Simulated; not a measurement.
`F/C=[CH]\[GeH2][F]` + `FC(F)(F)[O][GeH3]` → `[F][GeH2][O]C(F)(F)F` + `F/C=[CH]/[GeH3]`  (redistribution)

Gas-phase electronic energies from the program, PBE0-D4/def2-TZVP geometries. CCSD(T)/CBS adds triple-zeta CCSD(T) − MP2 to the extrapolated MP2 energy (def2 sets, frozen cores). Double bonds are as drawn, so ΔE can hold a change between cis and trans. DFT in def2-TZVPP. For Ge outer-core shells are correlated without core-valence functions, which leaves a few kJ/mol of doubt a bond. Scalar relativity is left out up to krypton. Each species was taken in one conformer, which may not be the lowest.

```tsv
species	ωB97X-V energy (Eh)
`F/C=[CH]\[GeH2][F]`	-2355.15328
`FC(F)(F)[O][GeH3]`	-2491.56032
`[F][GeH2][O]C(F)(F)F`	-2590.85963
`F/C=[CH]/[GeH3]`	-2255.85400
```

Problem. Work out ΔE.

Solution. ΔE = (-2590.85963) + (-2255.85400) − (-2355.15328) − (-2491.56032) = -0.00003 Eh = -0.1 kJ/mol. CCSD(T)/CBS gives -2.6 kJ/mol.

Largest T1 diagnostic among the species: 0.012.

Wall-clock times of runs on species here (9 atoms): PBE0-D4/def2-TZVPP single point (4 runs), 1.7 to 9 s each on 2 to 4 threads; PBE0-D4/def2-TZVP vibrational analysis, 3.1 min on 4 threads. They ran on various AMD EPYC and Arm Neoverse processors. The hosts were shared, and the program was a development build.
